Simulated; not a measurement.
# Nudged elastic band run: CH4ClNSi

The input (input.yaml):

```yaml
crystal:
  periodic: [false, false, false]
  atoms:
    - { symbol: C, position_ang: [-0.402189, 1.480487, -0.042469] }
    - { symbol: "N", position_ang: [0.401338, 0.642395, 0.411536] }
    - { symbol: Si, position_ang: [0.502965, -1.062869, 0.168439] }
    - { symbol: Cl, position_ang: [-1.004028, -1.754577, -1.099953] }
    - { symbol: H, position_ang: [-1.22832, 1.230923, -0.717043] }
    - { symbol: H, position_ang: [-0.31464, 2.536799, 0.221394] }
    - { symbol: H, position_ang: [1.792272, -1.385181, -0.457085] }
    - { symbol: H, position_ang: [0.344701, -1.745178, 1.459481] }
basis:
  gaussian: { orbitals: def2-SVP }
hamiltonian:
  xc: hf
neb:
  order_check: false
  images: 9
  f_tol: 0.05
  max_iterations: 60
  final_atoms:
    - { symbol: C, position_ang: [-0.12240064, 1.82781998, -0.49306297] }
    - { symbol: "N", position_ang: [-0.31181996, 0.80295928, 0.32666429] }
    - { symbol: Si, position_ang: [0.23991504, -0.86321214, 0.15986763] }
    - { symbol: Cl, position_ang: [-1.30311305, -2.0764647, -0.48598142] }
    - { symbol: H, position_ang: [0.47609565, 1.45757378, -1.34276682] }
    - { symbol: H, position_ang: [-0.85857303, 1.02484745, 1.14331322] }
    - { symbol: H, position_ang: [1.30980982, -0.8760117, -0.84262214] }
    - { symbol: H, position_ang: [0.66218516, -1.35471296, 1.47888822] }
  initial_path:
    images:
      - { positions_ang: [[-0.402189, 1.480487, -0.042469], [0.401338, 0.642395, 0.411536], [0.502965, -1.062869, 0.168439], [-1.004028, -1.754577, -1.099953], [-1.22832, 1.230923, -0.717043], [-0.31464, 2.536799, 0.221394], [1.792272, -1.385181, -0.457085], [0.344701, -1.745178, 1.459481]] }
      - { positions_ang: [[-0.37927765, 1.47395897, -0.10430899], [0.30412856, 0.65605641, 0.45393906], [0.45675339, -1.03729264, 0.17829881], [-1.04730967, -1.77139027, -1.01250811], [-1.04744465, 1.22188231, -0.86400101], [-0.33156359, 2.42376787, 0.3480763], [1.72311939, -1.29502513, -0.51383278], [0.4136932, -1.72915852, 1.45863672]] }
      - { positions_ang: [[-0.3563663, 1.46743093, -0.16614898], [0.20691912, 0.66971783, 0.49634212], [0.41054177, -1.01171628, 0.18815861], [-1.09059133, -1.78820353, -0.92506321], [-0.8665693, 1.21284162, -1.01095902], [-0.34848717, 2.31073674, 0.4747586], [1.65396679, -1.20486926, -0.57058055], [0.48268541, -1.71313904, 1.45779243]] }
      - { positions_ang: [[-0.33345494, 1.4609029, -0.22798897], [0.10970968, 0.68337924, 0.53874517], [0.36433016, -0.98613992, 0.19801842], [-1.133873, -1.8050168, -0.83761832], [-0.68569394, 1.20380092, -1.15791702], [-0.36541076, 2.1977056, 0.60144091], [1.58481418, -1.11471338, -0.62732833], [0.55167761, -1.69711956, 1.45694815]] }
      - { positions_ang: [[-0.31054359, 1.45437487, -0.28982896], [0.01250025, 0.69704065, 0.58114823], [0.31811855, -0.96056356, 0.20787823], [-1.17715467, -1.82183006, -0.75017342], [-0.50481859, 1.19476023, -1.30487503], [-0.38233434, 2.08467447, 0.72812321], [1.51566158, -1.02455751, -0.68407611], [0.62066982, -1.68110008, 1.45610386]] }
      - { positions_ang: [[-0.28763224, 1.44784683, -0.35166896], [-0.08470919, 0.71070206, 0.62355129], [0.27190693, -0.9349872, 0.21773804], [-1.22043634, -1.83864333, -0.66272853], [-0.32394324, 1.18571954, -1.45183304], [-0.39925793, 1.97164334, 0.85480551], [1.44650897, -0.93440164, -0.74082389], [0.68966202, -1.66508061, 1.45525958]] }
      - { positions_ang: [[-0.25458592, 1.52384146, -0.37994776], [-0.13013135, 0.72915351, 0.56417389], [0.26550856, -0.92063219, 0.20616396], [-1.23697168, -1.8862076, -0.62737911], [-0.16393546, 1.24009039, -1.4300198], [-0.49112095, 1.78228416, 0.91250705], [1.41916914, -0.92272365, -0.76118354], [0.68416665, -1.60300708, 1.45998531]] }
      - { positions_ang: [[-0.2215396, 1.59983609, -0.40822656], [-0.1755535, 0.74760495, 0.50479649], [0.25911018, -0.90627717, 0.19458987], [-1.25350702, -1.93377188, -0.59202969], [-0.00392768, 1.29446123, -1.40820655], [-0.58298397, 1.59292498, 0.97020859], [1.39182931, -0.91104566, -0.78154319], [0.67867128, -1.54093355, 1.46471103]] }
      - { positions_ang: [[-0.18849328, 1.67583072, -0.43650536], [-0.22097566, 0.7660564, 0.44541909], [0.2527118, -0.89192216, 0.18301579], [-1.27004236, -1.98133615, -0.55668027], [0.15608009, 1.34883208, -1.38639331], [-0.67484699, 1.40356581, 1.02791013], [1.36448948, -0.89936767, -0.80190284], [0.6731759, -1.47886002, 1.46943676]] }
      - { positions_ang: [[-0.15544696, 1.75182535, -0.46478416], [-0.26639781, 0.78450784, 0.38604169], [0.24631342, -0.87756715, 0.17144171], [-1.28657771, -2.02890043, -0.52133084], [0.31608787, 1.40320293, -1.36458006], [-0.76671001, 1.21420663, 1.08561168], [1.33714965, -0.88768968, -0.82226249], [0.66768053, -1.41678649, 1.47416249]] }
      - { positions_ang: [[-0.12240064, 1.82781998, -0.49306297], [-0.31181996, 0.80295928, 0.32666429], [0.23991504, -0.86321214, 0.15986763], [-1.30311305, -2.0764647, -0.48598142], [0.47609565, 1.45757378, -1.34276682], [-0.85857303, 1.02484745, 1.14331322], [1.30980982, -0.8760117, -0.84262214], [0.66218516, -1.35471296, 1.47888822]] }
```

Run as:

```bash
$ dft run input.yaml --threads 1 --pin off --max-ram 2048MiB --backend cpu --events-out ev --progress --plain --runs-dir out
```

Output, in part (warnings, iteration lines, the closing report on the highest movable image, with atoms numbered from 0):

```
NEB end point (image 0): max|allowed force component| = 1.347e-3 eV/Å (the criterion of neb.relax_end_points is 1.000e-2)
NEB end point (image 10): max|allowed force component| = 1.684e-2 eV/Å (the criterion of neb.relax_end_points is 1.000e-2)
NEB iter   1: max|band force component| = 8.877e0 eV/Å  barrier→ = 4.8927 eV  barrier← = 3.3423 eV  Δτ_max = 0.2000 Å  (411 SCF iters)
NEB iter   2: max|band force component| = 3.293e0 eV/Å  barrier→ = 4.1951 eV  barrier← = 2.6447 eV  Δτ_max = 0.1975 Å  (329 SCF iters)
NEB iter   3: max|band force component| = 3.613e0 eV/Å  barrier→ = 3.9269 eV  barrier← = 2.3765 eV  Δτ_max = 0.0950 Å  (329 SCF iters)
NEB iter   4: max|band force component| = 2.375e0 eV/Å  barrier→ = 3.9936 eV  barrier← = 2.4432 eV  Δτ_max = 0.0999 Å  (335 SCF iters)
NEB iter   5: max|band force component| = 8.096e-1 eV/Å  barrier→ = 3.8890 eV  barrier← = 2.3386 eV  Δτ_max = 0.1000 Å  (320 SCF iters)
NEB iter   6: max|band force component| = 9.613e-1 eV/Å  barrier→ = 3.9388 eV  barrier← = 2.3884 eV  Δτ_max = 0.0500 Å  (318 SCF iters)
NEB iter   7: max|band force component| = 2.656e0 eV/Å  barrier→ = 3.9285 eV  barrier← = 2.3781 eV  CI = image 6  Δτ_max = 0.1009 Å  (309 SCF iters)
NEB iter   8: max|band force component| = 1.718e0 eV/Å  barrier→ = 4.3069 eV  barrier← = 2.7565 eV  CI = image 6  Δτ_max = 0.0994 Å  (315 SCF iters)
NEB iter   9: max|band force component| = 5.200e-1 eV/Å  barrier→ = 4.2425 eV  barrier← = 2.6921 eV  CI = image 6  Δτ_max = 0.0390 Å  (322 SCF iters)
NEB iter  10: max|band force component| = 2.608e-1 eV/Å  barrier→ = 4.2310 eV  barrier← = 2.6806 eV  CI = image 6  Δτ_max = 0.0249 Å  (297 SCF iters)
NEB iter  11: max|band force component| = 7.108e-2 eV/Å  barrier→ = 4.2293 eV  barrier← = 2.6789 eV  CI = image 6  Δτ_max = 0.0126 Å  (280 SCF iters)
NEB iter  12: max|band force component| = 4.070e-2 eV/Å  barrier→ = 4.2289 eV  barrier← = 2.6785 eV  CI = image 6  Δτ_max = 0.0000 Å  (606 SCF iters)
Total energy: -22929.99012572 eV, -842.6615946146 hartree
Atom 0 at    -0.316744     1.695057    -0.363404 Å, force    -0.001680     0.011252    -0.008236 eV/Å
Atom 1 at    -0.037708     0.695276     0.434760 Å, force     0.014045    -0.030877    -0.001360 eV/Å
Atom 2 at     0.356660    -0.996360     0.225366 Å, force    -0.003760     0.017503    -0.005635 eV/Å
Atom 3 at    -1.237501    -2.010164    -0.629445 Å, force    -0.003756     0.006189     0.006035 eV/Å
Atom 4 at    -0.322105     1.546671    -1.454825 Å, force     0.000035    -0.001170     0.011094 eV/Å
Atom 5 at    -0.480961     1.726018     0.878670 Å, force    -0.009865    -0.001900    -0.004774 eV/Å
Atom 6 at     1.505216    -1.129841    -0.688409 Å, force     0.004295    -0.001763     0.004445 eV/Å
Atom 7 at     0.625242    -1.583856     1.541586 Å, force     0.000686     0.000764    -0.001568 eV/Å
Dipole moment:     0.231638    -0.007342     0.060740 e Å
```

It converged. Neighbouring images differ by up to 2.2 eV, so the band resolves the path poorly. A vibrational analysis at the climbing image gives 2 clearly imaginary modes (2532i, 126i cm⁻¹): a point of higher order, so a lower path passes nearby. The orbitals stay closed-shell, which can raise the energy where a bond breaks towards radicals; this wasn't checked here.

Final band (atoms are numbered from 1 in the order of the input):

```csv
image,path coordinate (Å),energy (kJ/mol),C1–H6 (Å),N2–H6 (Å)
0,0.00,0.0,1.09,2.03
1,0.43,2.5,1.09,2.03
2,0.86,8.3,1.09,2.03
3,1.29,13.9,1.09,2.03
4,1.72,35.5,1.08,1.92
5,2.15,191.3,1.09,1.60
6,2.58,408.0,1.25,1.21
7,3.04,231.9,1.65,1.01
8,3.49,152.0,1.95,1.01
9,3.95,150.2,1.97,1.01
10,4.41,149.6,1.97,1.01
```

Time of the run: 2.4 min on 1 CPU thread of a shared host.
